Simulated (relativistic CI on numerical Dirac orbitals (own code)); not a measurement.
## Line list: Electric-dipole lines, Sg27+

Method of calculation: Dirac-Coulomb-Breit CI, KLI orbitals optimised for each configuration, QED by a radiative potential, unscaled Slater integrals (own radial code, finite nucleus).

Configurations in the expansion (outside the closed core [Kr] 4d10 4f14): 5s2 5p6 5d10 5f, 5s2 5p6 5d10 6s, 5s2 5p6 5d10 6p, 5s2 5p6 5d10 5g, 5s2 5p6 5d9 5f2, 5s2 5p6 5d10 6d, 5s2 5p6 5d9 5f 6s, 5s2 5p6 5d9 5f 5g, 5s2 5p5 5d10 5f2, 5s2 5p6 5d10 7s, 5s2 5p6 5d10 6f, 5s2 5p6 5d9 5f 6p, 5s2 5p6 5d10 7p, 5s2 5p6 5d10 6g, 5s2 5p6 5d10 7d, 5s2 5p5 5d10 5f 5g, 5s 5p6 5d10 5f2, 5s2 5p6 5d10 8s, 5s2 5p5 5d10 5f 6s. Double excitations out of closed p, d and f shells are left out; levels of such configurations are missing from the list, as are those of other unlisted configurations, and high levels can miss mixing partners.

```csv
λ vac (Å),Lower,Upper,A (s⁻¹),E lower (cm⁻¹),E upper (cm⁻¹)
48.294,5s2 5p6 5d10 5f 2F°_5/2 [1],5s2 5p6 5d9 5f 6p 2F_5/2 [188],2.21e+12,0,2070672
48.537,5s2 5p6 5d10 5f 2F°_7/2 [3],5s2 5p6 5d9 5f 6p 2F_7/2 [193],2.89e+12,46447,2106717
48.738,5s2 5p6 5d10 5f 2F°_7/2 [3],5s2 5p6 5d9 5f 6p 2G_9/2 [192],2.02e+12,46447,2098218
51.186,5s2 5p6 5d10 6p 2P°_3/2 [5],5s2 5p6 5d10 7d 2D_5/2 [290],4.04e+12,869678,2823332
52.390,5s2 5p6 5d10 6p 2P°_3/2 [5],5s2 5p6 5d9 5f 6p 2S_1/2 [279],1.04e+13,869678,2778443
52.434,5s2 5p6 5d10 5f 2F°_5/2 [1],5s2 5p6 5d9 5f2 2F_5/2 [171],8.51e+12,0,1907143
52.476,5s2 5p6 5d10 6s 2S_1/2 [2],5s2 5p6 5d9 5f 6s 2P°_3/2 [178],1.03e+13,46251,1951901
52.492,5s2 5p6 5d10 6p 2P°_1/2 [4],5s2 5p6 5d9 5f 6p 2P_1/2 [213],1.04e+13,400059,2305108
52.499,5s2 5p6 5d10 6s 2S_1/2 [2],5s2 5p6 5d9 5f 6s 2P°_1/2 [177],1.06e+13,46251,1951062
52.505,5s2 5p6 5d10 6p 2P°_3/2 [5],5s2 5p6 5d9 5f 6p 2P_3/2 [278],7.36e+12,869678,2774264
52.612,5s2 5p6 5d10 6p 2P°_1/2 [4],5s2 5p6 5d9 5f 6p 2D_3/2 [211],9.97e+12,400059,2300751
52.715,5s2 5p6 5d10 5f 2F°_7/2 [3],5s2 5p6 5d9 5f2 2F_7/2 [176],8.89e+12,46447,1943440
53.046,5s2 5p6 5d10 5f 2F°_7/2 [3],5s2 5p6 5d9 5f2 2D_5/2 [174],6.97e+12,46447,1931591
53.190,5s2 5p6 5d10 5f 2F°_5/2 [1],5s2 5p6 5d9 5f2 2D_3/2 [166],6.31e+12,0,1880052
53.487,5s2 5p6 5d10 6p 2P°_3/2 [5],5s2 5p6 5d9 5f 6p 2D_5/2 [272],5.97e+12,869678,2739295
53.503,5s2 5p6 5d10 5f 2F°_7/2 [3],5s2 5p6 5d9 5f2 2G_9/2 [172],7.49e+12,46447,1915506
54.303,5s2 5p6 5d10 5f 2F°_5/2 [1],5s2 5p6 5d9 5f2 2G_7/2 [159],4.30e+12,0,1841536
54.414,5s2 5p6 5d10 5f 2F°_5/2 [1],5s2 5p6 5d9 5f2 2G_7/2 [158],3.14e+12,0,1837766
65.309,5s2 5p6 5d9 5f2 2K_13/2 [10],5s2 5p6 5d9 5f 5g 2L°_15/2 [366],1.83e+12,1397446,2928623
65.922,5s2 5p6 5d9 5f2 4K_15/2 [22],5s2 5p6 5d9 5f 5g 4L°_17/2 [385],2.01e+12,1430265,2947204
```

Terms are leading LS components. Brackets give the number of a level in order of energy, since labels repeat. The list gives strong lines, with weight on those to low levels, without lines whose two gauges differ by over a factor of 2.5, among the lowest 400 of 812 levels, so that lines to higher ones, which can be the strongest, are missing. Levels whose partners in the same complex of configurations lie outside the list can be far off, and so can their lines. Rates are taken at the computed energies, electric ones in the length gauge.

At this charge transitions that keep the count of f electrons are usually good to a few per cent. Terms inside the open d or f shell come out 10 to 20 % too wide with unscaled integrals. Levels that differ in their count of f electrons can be misplaced by several ten thousand cm⁻¹, since the correlation energy of f electrons is missing or only estimated; rates across such gaps can be off by orders of magnitude.

LS names give the leading component of a level, which can be under half, so a name can repeat, a term be missing and a line seem to break the LS rules.

The run behind this needed 1.9 s of wall time on one thread of Arm Neoverse V2. The host was shared, so the time is rough.
